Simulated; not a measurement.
Spin polarisation of the 6d2 shell in neutral thorium. Start: [Rn] 6d(up 1, down 1) 7s2; electrons of 6d are moved from spin down to spin up, other shells keep equal spins. Calculated with a radial shooting solver on a logarithmic mesh with Libxc functionals: scalar-relativistic Kohn-Sham, r2SCAN, spin-polarised, spherical densities, finite nucleus; meta-GGA in the generalised Kohn-Sham scheme; Fermi nuclear charge, rms radius of each element as measured or else 0.836 A^(1/3) + 0.57 fm.

[
 {"moment (Bohr magnetons)": "0", "E - E(0) (eV)": "0.000", "e(6d up) (eV)": "-3.024", "e(6d down) (eV)": "-3.024", "7s down minus up (eV)": "0.000", "6p down minus up (eV)": "0.000"},
 {"moment (Bohr magnetons)": "0.5", "E - E(0) (eV)": "-0.042", "e(6d up) (eV)": "-3.185", "e(6d down) (eV)": "-2.845", "7s down minus up (eV)": "0.202", "6p down minus up (eV)": "0.203"},
 {"moment (Bohr magnetons)": "1", "E - E(0) (eV)": "-0.170", "e(6d up) (eV)": "-3.327", "e(6d down) (eV)": "-2.643", "7s down minus up (eV)": "0.408", "6p down minus up (eV)": "0.406"},
 {"moment (Bohr magnetons)": "1.5", "E - E(0) (eV)": "-0.385", "e(6d up) (eV)": "-3.455", "e(6d down) (eV)": "-2.421", "7s down minus up (eV)": "0.628", "6p down minus up (eV)": "0.609"},
 {"moment (Bohr magnetons)": "2", "E - E(0) (eV)": "-0.685", "e(6d up) (eV)": "-3.568", "e(6d down) (eV)": "-2.212", "7s down minus up (eV)": "0.875", "6p down minus up (eV)": "0.811"}
]

At moment 2 the spin-polarisation energy is -0.685 eV and the 6d exchange splitting 1.356 eV, that is 0.678 eV per Bohr magneton; E = -I m^2/4 would give I = 0.685 eV.

Run times: 5 timed runs behind this needed 0.28 to 0.31 s of wall time each (median 0.28 s), on one thread (processor not recorded).
